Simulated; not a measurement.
Values are calculated unless marked as measured or tabulated.
All-electron atom: Dy2+ in [Kr] 4d10 4f10.25 5s2 5p5.75 (fractional occupations, a model configuration).

Code: a radial shooting solver on a logarithmic mesh with Libxc functionals. Model: non-relativistic Kohn-Sham, BLYP, spin-unpolarised, spherical densities, point nucleus; relativity is left out, which matters for an element this heavy.

Energy parts (eV):
| part | energy |
|---|---|
| total | -316866.03 |
| kinetic | 316785.57 |
| electron-nucleus | -752150.96 |
| Hartree | 125379.34 |
| exchange-correlation | -6879.99 |

Orbitals (lengths in bohr, moments of r in powers of bohr):
[
 {"orbital": "1s", "occ.": "2", "eigenvalue (eV)": "-50217.46", "<r^2>": "0.0007056"},
 {"orbital": "2s", "occ.": "2", "eigenvalue (eV)": "-8055.346", "<r^2>": "0.01118"},
 {"orbital": "2p", "occ.": "6", "eigenvalue (eV)": "-7677.626", "<r^2>": "0.008305"},
 {"orbital": "3s", "occ.": "2", "eigenvalue (eV)": "-1790.367", "<r^2>": "0.07188"},
 {"orbital": "3p", "occ.": "6", "eigenvalue (eV)": "-1620.698", "<r^2>": "0.06710"},
 {"orbital": "3d", "occ.": "10", "eigenvalue (eV)": "-1304.419", "<r^2>": "0.05327"},
 {"orbital": "4s", "occ.": "2", "eigenvalue (eV)": "-354.4678", "<r^2>": "0.3621"},
 {"orbital": "4p", "occ.": "6", "eigenvalue (eV)": "-287.2897", "<r^2>": "0.3815"},
 {"orbital": "4d", "occ.": "10", "eigenvalue (eV)": "-167.0210", "<r^2>": "0.4345"},
 {"orbital": "5s", "occ.": "2", "eigenvalue (eV)": "-55.0327", "<r^2>": "2.219"},
 {"orbital": "5p", "occ.": "5.75", "eigenvalue (eV)": "-37.4698", "<r^2>": "2.875"},
 {"orbital": "4f", "occ.": "10.25", "eigenvalue (eV)": "-19.4182", "<r^2>": "0.9342"},
 {"orbital": "5d", "occ.": "0", "eigenvalue (eV)": "-13.9259", "<r^2>": "7.136"},
 {"orbital": "6s", "occ.": "0", "eigenvalue (eV)": "-13.7275", "<r^2>": "14.34"},
 {"orbital": "6p", "occ.": "0", "eigenvalue (eV)": "-10.1411", "<r^2>": "20.13"}
]

The highest occupied level is 4f at -19.418 eV. Virial ratio -V/T = 2.00025. The electron density at the nucleus is 2.049e+05 e/bohr^3. Summed over all electrons, <r^2> = 39.05 bohr^2, which gives a Langevin (diamagnetic) susceptibility term of -30.9 x 10^-6 cm^3/mol.

Time and hardware: the calculation behind this took 0.16 s of wall time on one thread (processor not recorded).
